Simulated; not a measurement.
The numbers below are computed, except where a source is named.
Ionisation ladder of neptunium, from Np66+ to Np87+. Each ion is in the ground configuration listed by NIST, and IE = E(next ion) - E(this ion). Code: a radial shooting solver on a logarithmic mesh with Libxc functionals. Model: Dirac Kohn-Sham, PBE, spin-unpolarised, spherical densities, point nucleus; open shells are shared between the two j in proportion to 2j + 1.

\begin{tabular}{lrrrrrrrr}
species & configuration & E (hartree) & IE, Delta-SCF (eV) & -e(HOMO) (eV) & HOMO & IE, NIST (eV) & kind & error (eV) \\ \hline
Np66+ & [Ar] 3d9 & -24792.5210 & 7868.8 & 7698.1 & 3d5/2 & 7770 & theory & +98.8 \\
Np67+ & [Ar] 3d8 & -24503.3461 & 8046.1 & 7873.4 & 3d5/2 & 7950 & theory & +96.1 \\
Np68+ & [Ar] 3d7 & -24207.6575 & 8224.8 & 8050.2 & 3d5/2 & 8130 & theory & +94.8 \\
Np69+ & [Ar] 3d6 & -23905.4019 & 8404.9 & 8228.3 & 3d5/2 & 8310 & theory & +94.9 \\
Np70+ & [Ar] 3d5 & -23596.5269 & 8586.4 & 8407.9 & 3d5/2 & 8480 & theory & +106.4 \\
Np71+ & [Ar] 3d4 & -23280.9814 & 8769.3 & 8588.8 & 3d5/2 & 8890 & theory & -120.7 \\
Np72+ & [Ar] 3d3 & -22958.7151 & 8953.5 & 8771.1 & 3d5/2 & 9070 & theory & -116.5 \\
Np73+ & [Ar] 3d2 & -22629.6795 & 9139.0 & 8954.6 & 3d5/2 & 9270 & theory & -131.0 \\
Np74+ & [Ar] 3d1 & -22293.8275 & 9325.7 & 9139.4 & 3d5/2 & 9450 & theory & -124.3 \\
Np75+ & [Ar] & -21951.1144 & 10355.7 & 9907.3 & 3p3/2 & 9970 & theory & +385.7 \\
Np76+ & [Ne] 3s2 3p5 & -21570.5485 & 10525.2 & 10073.2 & 3p3/2 & 10130 & theory & +395.2 \\
Np77+ & [Ne] 3s2 3p4 & -21183.7550 & 10695.0 & 10239.6 & 3p3/2 & 10300 & theory & +395.0 \\
Np78+ & [Ne] 3s2 3p3 & -20790.7194 & 10865.1 & 10406.3 & 3p3/2 & 10470 & theory & +395.1 \\
Np79+ & [Ne] 3s2 3p2 & -20391.4336 & 11035.2 & 10573.1 & 3p3/2 & 11730 & theory & -694.8 \\
Np80+ & [Ne] 3s2 3p1 & -19985.8988 & 11204.8 & 10739.6 & 3p3/2 & 11930 & theory & -725.2 \\
Np81+ & [Ne] 3s2 & -19574.1292 & 12377.6 & 12293.6 & 3s1/2 & 12320 & theory & +57.6 \\
Np82+ & [Ne] 3s1 & -19119.2618 & 12545.8 & 12461.5 & 3s1/2 & 12500 & theory & +45.8 \\
Np83+ & [Ne] & -18658.2119 & 27337 & 25712 & 2p3/2 & 25870 & theory & +1466.9 \\
Np84+ & [He] 2s2 2p5 & -17653.5993 & 27802 & 26160 & 2p3/2 & 26300 & theory & +1501.7 \\
Np85+ & [He] 2s2 2p4 & -16631.9057 & 28268 & 26610 & 2p3/2 & 26770 & theory & +1498.3 \\
Np86+ & [He] 2s2 2p3 & -15593.0654 & 28736 & 27062 & 2p3/2 & 27210 & theory & +1526.1 \\
Np87+ & [He] 2s2 2p2 & -14537.0318 & 29204 & 27514 & 2p3/2 & 31910 & theory & -2705.5 \\
\end{tabular}

Reference values: NIST Atomic Spectra Database (exp. = measured, semi-emp. = semi-empirical, theory = theoretical value adopted there). The ionisation energy per charge of the ion left behind rises most, in proportion, at Np83+ ([Ne]), from 151.15 to 325.44 eV. Spin polarisation and multiplet splitting are left out, so open shells lie too high by an amount that depends on their filling. Sharing an open shell by 2j + 1 raises it above the true ground level by a part of the spin-orbit splitting, which enters the differences from NIST.

Beside tabulated values, note that spin-unpolarised runs miss the spin-polarisation part of the exchange energy of open shells.

Cost: 23 timed runs behind this needed 0.04 to 0.09 s of wall time each (median 0.07 s), on one thread (processor not recorded).
